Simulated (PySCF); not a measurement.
C₂H₄ClFOSi, SMILES CC(=O)[Si@@H](F)Cl.

Geometry: B3LYP-D3(BJ)/def2-SVP. The structure was generated by enumeration; whether it is a known compound was not checked. Other conformers were not sampled.

Two levels are set side by side: TDA-PBE/def2-SVPD (PySCF) and TDA-LC-ωPBE/def2-SVPD (PySCF). Vertical, same geometry. The lowest singlet is HOMO→LUMO 100 % with PBE and HOMO→LUMO 92 % with the other functional; states are paired by order. Differences are taken from unrounded values.

```
quantity                               TDA-LC-ωPBE
-------------------------------------  -----------
lowest singlet excitation (eV)                3.54
lowest triplet excitation (TDA) (eV)          2.77
first bright state (f over 0.05) (eV)         8.72
its oscillator strength                       0.26
```

### Question
What does TDA-PBE give, and how far is it from TDA-LC-ωPBE? (Estimate from the structure and the level; the computed values follow.)

### Answer

| quantity | TDA-PBE | TDA-PBE minus TDA-LC-ωPBE |
|---|---|---|
| lowest singlet excitation (eV) | 3.33 | -0.22 |
| lowest triplet excitation (TDA) (eV) | 2.62 | -0.15 |
| first bright state (f over 0.05) (eV) | 6.64 | -2.08 |
| its oscillator strength | 0.09 | -0.17 |

A lower first singlet is the usual sign of a functional without exact exchange. Differences between two approximate levels are no errors against the true value.

Rough cost on one machine, each run with all the roots and properties that it gave: TDA-LC-ωPBE against TDA-PBE about 3 times.
